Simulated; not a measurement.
trans-V(py)2Br4 (C₁₀H₁₀Br₄N₂V), 27 atoms. Hardware: 2 threads of AMD EPYC 7R13 on a shared host and a share (18 GiB) of an NVIDIA H100 80GB HBM3.

Correlated methods freeze 53 core orbitals; core or outer-core shells of Br, V are correlated, in sets that lack core-valence functions. Single mean-field runs in def2-TZVP are fitted with def2-universal-jkfit.

(1) How many basis functions does each of these runs have, and roughly what does it cost? MP2/def2-SVP, charge 0 doublet, energy, from earlier orbitals; PBE0-D4/def2-SVP, charge 0 doublet, energy with a search over starts; HF/def2-TZVP, charge 0 doublet, energy, from earlier orbitals; PBE0-D4/def2-SVP, charge 0 doublet, energy, from earlier orbitals; PBE-D4/def2-SVP, charge 0 doublet, energy, from earlier orbitals; r2SCAN-D4/def2-TZVP, charge 0 doublet, energy, from earlier orbitals; PBE-D4/def2-SVP, charge 0 doublet, relaxation, 17 steps; PBE0-D4/def2-TZVP, charge 0 doublet, energy, from earlier orbitals; HF/STO-3G, charge 0 doublet, energy; PBE-D4/def2-TZVP, charge 0 doublet, energy and forces, from earlier orbitals; RPA@PBE/def2-SVP, charge 0 doublet, energy, from earlier orbitals.

Results:

(1) Other jobs shared the machine, so times can vary by a factor of up to 3.

```csv
run,functions,fitting or Cholesky vectors,wall time,peak host memory (GiB)
"HF/STO-3G, charge 0 doublet, energy",160,2014,4.6 s,0.85
"PBE-D4/def2-SVP, charge 0 doublet, energy, from earlier orbitals",377,4266,7.5 s,1.2
"PBE0-D4/def2-SVP, charge 0 doublet, energy, from earlier orbitals",377,3840,8.5 s,1.1
"PBE-D4/def2-TZVP, charge 0 doublet, energy and forces, from earlier orbitals",669,2412,11 s,1.3
"RPA@PBE/def2-SVP, charge 0 doublet, energy, from earlier orbitals",377,3840,11 s,2
"r2SCAN-D4/def2-TZVP, charge 0 doublet, energy, from earlier orbitals",669,2412,13 s,1.5
"MP2/def2-SVP, charge 0 doublet, energy, from earlier orbitals",377,3840,14 s,1
"PBE0-D4/def2-TZVP, charge 0 doublet, energy, from earlier orbitals",669,2412,14 s,1.4
"HF/def2-TZVP, charge 0 doublet, energy, from earlier orbitals",669,2412,22 s,1.2
"PBE0-D4/def2-SVP, charge 0 doublet, energy with a search over starts",377,3840,30 s,1.1
"PBE-D4/def2-SVP, charge 0 doublet, relaxation, 17 steps",377,4266,77 s,1.1
```
